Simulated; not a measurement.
Reactions of GaH$_{3}$O$_{2}$S (`[OH][Ga]([OH])[SH]`).

Gas-phase electronic energies from the program, PBE0-D4/def2-TZVP geometries. CCSD(T)/CBS is the MP2 limit (def2-TZVPP, def2-QZVPP) plus CCSD(T) − MP2 in def2-TZVPP, frozen cores. This one scheme is used for every species. DFT in def2-TZVPP. For Br, Ga outer-core shells are correlated without core-valence functions, which leaves a few kJ/mol of doubt a bond. Scalar relativity is left out up to krypton. One conformer a species, not always the lowest.

```tsv
reaction	PBE0-D4 (eV)	CCSD(T)/CBS(def2) (eV)
`[OH][Ga]([OH])[SH]` + `CCC(C)C(C)C` → `C[CH2][Ga]([OH])[OH]` + `CC(C)C(C)S`	1.09	1.04
`[OH][Ga]([OH])[SH]` + `O[SiH3]` → `[OH][Ga]([SH])[O][SiH3]` + H₂O	-0.15	-0.19
`[OH][Ga]([OH])[SH]` + `CC(F)S` → `[CH3][Ga]([OH])[OH]` + `FC(S)S`	1.28	1.24
`[OH][Ga]([OH])[SH]` + H₂ → `[OH][GaH][OH]` + H₂S	0.67	0.68
`[OH][Ga]([OH])[SH]` + `C[N](C)[Ga]([OH])[F]` → `C[N](C)[Ga]([OH])[SH]` + `[OH][Ga]([OH])[F]`	0.10	0.10
`[OH][Ga]([OH])[SH]` + CH₃OH → `C[O][Ga]([OH])[OH]` + H₂S	0.49	0.40
`[OH][Ga]([OH])[SH]` + `COCC(=N)O` → `C[O][Ga]([OH])[OH]` + `N=C(O)CS`	0.28	0.19
`[OH][Ga]([OH])[SH]` + `OCB(F)Br` → `[OH][Ga]([OH])[Br]` + `OCB(F)S`	-0.27	-0.24
`[OH][Ga]([OH])[SH]` + HBr → `[OH][Ga]([SH])[Br]` + H₂O	-0.76	-0.71
`[OH][Ga]([OH])[SH]` + HCl → `[OH][Ga]([OH])[Cl]` + H₂S	-0.24	-0.24
```

Largest T1 diagnostic: 0.015, for `[OH][GaH][OH]`.

Wall-clock times of runs on species here (2 to 23 atoms): PBE0-D4/def2-TZVPP single point (27 runs), 0.05 to 12 s each on 2 to 4 threads, plus one NVIDIA H100 GPU for 4 of the runs; PBE0-D4/def2-TZVP vibrational analysis (19 runs), 0.15 s to 4.3 min each on 2 to 4 threads. They ran on various AMD EPYC, Arm Neoverse and Intel Xeon processors (where recorded). Some hosts and some GPUs were shared, so the times are rough. The program was a development build.
